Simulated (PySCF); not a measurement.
## What settings do to a single point of [Nd(H2O)]3+

The sound run of [Nd(H2O)]3+ (singlet in the valence; each metal's 4f electrons, 3 of them, lie in its core potential, out of spins and levels) uses PySCF 2.14.0, RKS PBE, Nd lcecp-1-SVP with ECP49, O def2-SVP, H def2-SVP; non-relativistic Hamiltonian with scalar-relativistic core potentials where named; density fitting; no spin-orbit coupling, grid (50, 194), threshold 1e-8 Eh and 55 cycles, at the relaxed geometry:

```xyz
4

Nd    0.0000    0.0000   -0.1126
O     0.0000    0.0000    2.1404
H     0.7886    0.0000    2.7768
H    -0.7886    0.0000    2.7768
```

There Nd1 has a Mulliken charge of 2.51 e and the dipole about the centre of mass is 3.22 D. Each run below changes one thing and starts from free metal ions and neutral atoms unless it says otherwise; with 55 cycles, smearing, a level shift and second-order steps follow where DIIS fails, and their cycles count. Energy shifts count from the sound run. On f atoms grids over 110 angular points are at least (60, 302).

```csv
change,outcome,cycles,energy shift (eV),largest force component (eV/Å),charge on Nd1 (e),dipole about the centre of mass (D)
threshold 0.001,converged,7,0.0004,0.04,2.50,3.24
start from a density of up to 30 smeared cycles (not counted),converged,6,0.0000,0.01,2.51,3.22
all coordinates × 0.94,converged,10,0.32,2.42,2.47,3.20
"charge changed by -3, spin kept, limit 72 cycles",refused,–,–,–,–,–
```

Problem. How does the run with this change end: grid (15, 26)?

Solution. outcome converged, cycles 10, energy shift (eV) -1.04, largest force component (eV/Å) 2.29, charge on Nd1 (e) 2.52, dipole about the centre of mass (D) 3.14.

Unsound on purpose, so not properties of the compound: grid (15, 26).

Forces carry noise of the integration grid, about 0.01 to 0.03 eV/Å.

An lcecp potential fixes the number of 4f electrons, so in runs with it no electron can move into or out of that shell.

Time and hardware: 6 of the runs behind this (PySCF; inputs of 4 atoms) took 1.2 to 7.6 s of wall time each (median 1.7 s), on 2 threads of Arm Neoverse V1. The hosts were shared with other jobs, which can slow a run.
